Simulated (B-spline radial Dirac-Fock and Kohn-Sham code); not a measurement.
# Core and valence levels of Cf³⁸⁺

System: californium as Cf³⁸⁺ in the configuration [Kr] 4d10 4f14; nuclear rms radius 5.8435 fm (A = 251).

Method: relaxed Dirac-Fock hole states (ΔSCF) with Breit and QED corrections and a finite nucleus. Computed with a radial finite-basis atomic code. Electron correlation is not included. Energies are counted from the vacuum level.

All terms are in eV, carry their sign (relaxation lowers the binding energy) and add up to the binding energy; ⟨r⟩ is the mean radius of the orbital in the initial state.

```tsv
subshell	−ε (Koopmans)	relaxation	Gaunt	retardation	QED	binding energy	⟨r⟩ (bohr)
K	137297.8	-90.38	-663.04	64.28	-321.82	136286.8	0.012
L1	27522.4	-47.11	-84.06	6.72	-55.70	27342.3	0.051
L2	26624.0	-53.19	-140.76	12.67	-6.30	?	0.041
L3	21346.5	-46.01	-86.18	21.28	-7.79	21227.8	0.052
M1	8101.6	-20.69	-17.91	1.54	-13.19	8051.4	0.133
M2	7692.4	-22.31	-29.30	2.19	-1.96	7641.0	0.125
M3	6439.6	-18.65	-17.64	4.55	-2.23	6405.6	0.144
M4	5807.5	-22.20	-13.61	1.46	0.75	5773.9	0.124
M5	5564.2	-21.02	-9.88	1.58	0.17	5535.1	0.130
N1	3059.0	-4.51	-5.03	0.49	-3.72	3046.2	0.286
N2	2869.5	-4.75	-7.91	0.62	-0.53	2857.0	0.283
N3	2519.5	-3.46	-4.58	1.27	-0.62	2512.1	0.317
N4	2220.8	-3.86	-3.13	0.34	0.18	2214.3	0.309
N5	2156.4	-3.48	-2.18	0.39	0.03	2151.1	0.319
N6	1766.3	-4.38	-0.97	0.06	0.18	1761.1	0.299
N7	1748.4	-4.15	-0.51	0.07	0.11	1743.9	0.304
```

Task: Which binding energy belongs in the row of L2?

Result: 26436.4 eV, the sum of the terms in that row (to rounding).

For the deepest level, K (1s), the Breit terms make up -0.439 % of the binding energy, QED -0.236 % and orbital relaxation -0.066 %.

Spin-orbit splittings: 2p 5208.5 eV, 3p 1235.4 eV, 3d 238.9 eV, 4p 344.9 eV, 4d 63.15 eV, 4f 17.22 eV.

Going to the tabulated ground configuration of the next ion removes an electron from N7 (4f7/2), computed at 1743.9 eV. NIST lists 1620 ± 80 eV as the ionisation energy of this species (theoretical), -123.92 eV from the computed value.
